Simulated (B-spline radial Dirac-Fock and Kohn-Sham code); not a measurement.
# The Ir-like isoelectronic sequence (77 electrons), Z = 77 to 88

These are calculated numbers from a radial atomic solver; the model is Dirac-Fock ΔSCF + Breit + QED. Binding energies in eV, tabulated ground configurations. Electron correlation is not included.

```
  ion      configuration   3p3/2  4f5/2  5p1/2  5p3/2  outermost level  NIST ionisation energy
   Ir  [Xe] 4f14 5d7 6s2  2567.4  72.75  73.24  59.76        7.76 (6s)                 8.96702
  Pt⁺      [Xe] 4f14 5d9  2668.2  89.53  85.05  70.29       17.94 (5d)            18.56 ± 0.12
 Au²⁺      [Xe] 4f14 5d9  2780.5  116.2  104.9  88.47       32.09 (5d)                30 ± 1.6
 Hg³⁺      [Xe] 4f14 5d9  2897.0  145.5  126.9  108.6       48.15 (5d)            48.55 ± 0.15
 Tl⁴⁺      [Xe] 4f14 5d9  3017.6  177.3  150.8  130.4       65.90 (5d)              62.6 ± 0.4
 Pb⁵⁺      [Xe] 4f14 5d9       ?      ?      ?      ?                ?                       ?
 Bi⁶⁺      [Xe] 4f14 5d9  3270.1  247.5  203.7  178.6       106.0 (5d)                 103 ± 2
 Po⁷⁺      [Xe] 4f14 5d9  3402.0  285.8  232.6  204.9       128.2 (5d)               125 ± 2.1
 At⁸⁺      [Xe] 4f14 5d9  3537.5  326.1  263.1  232.5       151.8 (5d)               149 ± 2.2
 Rn⁹⁺      [Xe] 4f14 5d9  3676.6  368.4  295.2  261.5       176.7 (5d)             173.9 ± 2.2
Fr¹⁰⁺      [Xe] 4f14 5d9  3819.2  412.6  328.7  291.8       203.0 (5d)               200 ± 2.4
Ra¹¹⁺      [Xe] 4f14 5d9  3965.4  458.8  363.9  323.4       230.5 (5d)               227 ± 2.5
```

Q: Fill in the row of Pb⁵⁺.

A: 3p3/2 3142.0, 4f5/2 211.3, 5p1/2 176.4, 5p3/2 153.7, outermost 85.22 (5d), NIST 82.9 ± 2 eV.

NIST's values are for the lowest levels; a dash marks a value that is missing or belongs to another shell. Their kind here: measured, theoretical. Where a p, d or f shell is open in either ion the computed value averages over both j values and all terms, while the table refers to the lowest levels; that difference holds spin-orbit splitting (largest in heavy or highly charged ions), term energies where several electrons share open shells, and correlation, and it can reach 10 % or more.
